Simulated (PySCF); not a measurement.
Isomers of C3H10O3SSi, mass 154.012 u with the commonest isotopes. Level of theory: PBE0/pcSseg-1 in PySCF (dipole) on a GFN2-xTB geometry, gas phase. One conformer each, none proved a minimum here; rigid rotors.

Question: Order these by rotational constant A, smallest first.
A. `[CH3:1][Si@@H:2]([OH:3])[O:4][CH2:5][S@:6]([CH3:7])=[O:8]` with C1–Si2–O3–H 152°, C1–Si2–O4–C5 176°, Si2–O4–C5–S6 75°, O4–C5–S6–C7 45°
B. `[CH3:1][S:2](=[O:3])(=[O:4])[CH2:5][O:6][CH2:7][SiH3:8]` with C1–S2–C5–O6 51°, S2–C5–O6–C7 78°, C5–O6–C7–Si8 -174°
C. `[CH3:1][S:2](=[O:3])(=[O:4])[O:5][CH2:6][CH2:7][SiH3:8]` with C1–S2–O5–C6 -153°, S2–O5–C6–C7 -69°, O5–C6–C7–Si8 179°
D. `[CH3:1][CH:2]([CH3:3])[S:4][Si:5]([OH:6])([OH:7])[OH:8]` with C1–C2–S4–Si5 -73°, S4–Si5–O6–H 45°, S4–Si5–O7–H 74°, S4–Si5–O8–H 162°
E. `[CH3:1][Si@@H:2]([OH:3])[O:4][CH2:5][S@@:6]([CH3:7])=[O:8]` with C1–Si2–O3–H 153°, C1–Si2–O4–C5 179°, Si2–O4–C5–S6 75°, O4–C5–S6–C7 178°
F. `[CH3:1][C@@H:2]([SiH:3]([OH:4])[OH:5])[S@@:6]([CH3:7])=[O:8]` with C1–C2–Si3–O4 176°, C2–Si3–O4–H -40°, C2–Si3–O5–H -158°, C1–C2–S6–C7 85°
G. `[CH3:1][CH2:2][O:3][S:4](=[O:5])(=[O:6])[CH2:7][SiH3:8]` with C1–C2–O3–S4 79°, C2–O3–S4–O5 44°, O3–S4–C7–Si8 169°
H. `[CH3:1][O:2][Si:3]([OH:4])([O:5][CH3:6])[S:7][CH3:8]` with C1–O2–Si3–O4 -73°, O2–Si3–O4–H -91°, O2–Si3–O5–C6 -50°, O2–Si3–S7–C8 -175°
I. `[CH3:1][CH2:2][S:3](=[O:4])(=[O:5])[CH2:6][SiH2:7][OH:8]` with C1–C2–S3–O4 -174°, C2–S3–C6–Si7 177°, S3–C6–Si7–O8 -179°, C6–Si7–O8–H 179°

Answer: H (1520 MHz), F (2278 MHz), D (2456 MHz), A (2564 MHz), I (2821 MHz), B (3161 MHz), E (3311 MHz), C (3648 MHz), G (3791 MHz).

Question: Order these by out-of-plane moment Σ m c² = (Ia + Ib − Ic)/2, largest first.
A. `[CH3:1][C@@H:2]([SiH:3]([OH:4])[OH:5])[S@@:6]([CH3:7])=[O:8]` with C1–C2–Si3–O4 176°, C2–Si3–O4–H -40°, C2–Si3–O5–H -158°, C1–C2–S6–C7 85°
B. `[CH3:1][S:2](=[O:3])(=[O:4])[CH2:5][O:6][CH2:7][SiH3:8]` with C1–S2–C5–O6 51°, S2–C5–O6–C7 78°, C5–O6–C7–Si8 -174°
C. `[CH3:1][S:2](=[O:3])(=[O:4])[O:5][CH2:6][CH2:7][SiH3:8]` with C1–S2–O5–C6 -153°, S2–O5–C6–C7 -69°, O5–C6–C7–Si8 179°
D. `[CH3:1][CH:2]([CH3:3])[S:4][Si:5]([OH:6])([OH:7])[OH:8]` with C1–C2–S4–Si5 -73°, S4–Si5–O6–H 45°, S4–Si5–O7–H 74°, S4–Si5–O8–H 162°
E. `[CH3:1][Si@@H:2]([OH:3])[O:4][CH2:5][S@@:6]([CH3:7])=[O:8]` with C1–Si2–O3–H 153°, C1–Si2–O4–C5 179°, Si2–O4–C5–S6 75°, O4–C5–S6–C7 178°
F. `[CH3:1][CH2:2][O:3][S:4](=[O:5])(=[O:6])[CH2:7][SiH3:8]` with C1–C2–O3–S4 79°, C2–O3–S4–O5 44°, O3–S4–C7–Si8 169°
G. `[CH3:1][Si@@H:2]([OH:3])[O:4][CH2:5][S@:6]([CH3:7])=[O:8]` with C1–Si2–O3–H 152°, C1–Si2–O4–C5 176°, Si2–O4–C5–S6 75°, O4–C5–S6–C7 45°
H. `[CH3:1][O:2][Si:3]([OH:4])([O:5][CH3:6])[S:7][CH3:8]` with C1–O2–Si3–O4 -73°, O2–Si3–O4–H -91°, O2–Si3–O5–C6 -50°, O2–Si3–S7–C8 -175°

Answer: H (110.18 u·Å²), D (77.61 u·Å²), G (76.44 u·Å²), B (73.19 u·Å²), C (60.41 u·Å²), F (58.96 u·Å²), A (34.31 u·Å²), E (28.82 u·Å²).

Question: Order these by radius of gyration √(Σ m r²/M), largest first.
A. `[CH3:1][Si@@H:2]([OH:3])[O:4][CH2:5][S@@:6]([CH3:7])=[O:8]` with C1–Si2–O3–H 153°, C1–Si2–O4–C5 179°, Si2–O4–C5–S6 75°, O4–C5–S6–C7 178°
B. `[CH3:1][S:2](=[O:3])(=[O:4])[CH2:5][O:6][CH2:7][SiH3:8]` with C1–S2–C5–O6 51°, S2–C5–O6–C7 78°, C5–O6–C7–Si8 -174°
C. `[CH3:1][CH2:2][S:3](=[O:4])(=[O:5])[CH2:6][SiH2:7][OH:8]` with C1–C2–S3–O4 -174°, C2–S3–C6–Si7 177°, S3–C6–Si7–O8 -179°, C6–Si7–O8–H 179°
D. `[CH3:1][CH:2]([CH3:3])[S:4][Si:5]([OH:6])([OH:7])[OH:8]` with C1–C2–S4–Si5 -73°, S4–Si5–O6–H 45°, S4–Si5–O7–H 74°, S4–Si5–O8–H 162°
E. `[CH3:1][C@@H:2]([SiH:3]([OH:4])[OH:5])[S@@:6]([CH3:7])=[O:8]` with C1–C2–Si3–O4 176°, C2–Si3–O4–H -40°, C2–Si3–O5–H -158°, C1–C2–S6–C7 85°
F. `[CH3:1][O:2][Si:3]([OH:4])([O:5][CH3:6])[S:7][CH3:8]` with C1–O2–Si3–O4 -73°, O2–Si3–O4–H -91°, O2–Si3–O5–C6 -50°, O2–Si3–S7–C8 -175°
G. `[CH3:1][S:2](=[O:3])(=[O:4])[O:5][CH2:6][CH2:7][SiH3:8]` with C1–S2–O5–C6 -153°, S2–O5–C6–C7 -69°, O5–C6–C7–Si8 179°

Answer: G (2.302 Å), B (2.269 Å), A (2.197 Å), C (2.172 Å), D (2.107 Å), E (2.077 Å), F (2.026 Å).

```
                      SMILES  point group  Ia (u·Å²)  Ib (u·Å²)  Ic (u·Å²)      κ  μa (D)  μb (D)  μc (D)
           CC(C)S[Si](O)(O)O           C1     205.78     555.75     606.31  -0.91    0.49    0.64    0.44
C[C@@H]([SiH](O)O)[S@@](C)=O           C1     221.81     477.15     630.33  -0.65    1.25    3.07    0.64
             CO[Si](O)(OC)SC           C1     332.59     409.73     521.96  -0.04    0.60    0.91    0.41
         CS(=O)(=O)COC[SiH3]           C1     159.88     706.20     719.70  -0.99    2.70    0.18    2.17
      C[Si@@H](O)OC[S@](C)=O           C1     197.09     534.48     578.68  -0.91    1.38    3.66    0.47
         CS(=O)(=O)OCC[SiH3]           C1     138.55     737.95     755.69  -0.99    0.85    2.79    0.46
         CCS(=O)(=O)C[SiH2]O           C1     179.12     607.76     666.30  -0.93    0.48    3.22    1.52
     C[Si@@H](O)OC[S@@](C)=O           C1     152.65     619.74     714.76  -0.92    3.27    3.50    0.31
         CCOS(=O)(=O)C[SiH3]           C1     133.30     613.13     628.51  -0.99    0.25    2.07    1.65
```

Cost: 9 timed runs behind this (PBE0/pcSseg-1 NMR shielding; inputs of 18 atoms) took 42 to 79 s of wall time each (median 52 s), on one thread of Arm Neoverse N1 or Arm Neoverse V1. The hosts were shared, so the times are rough.
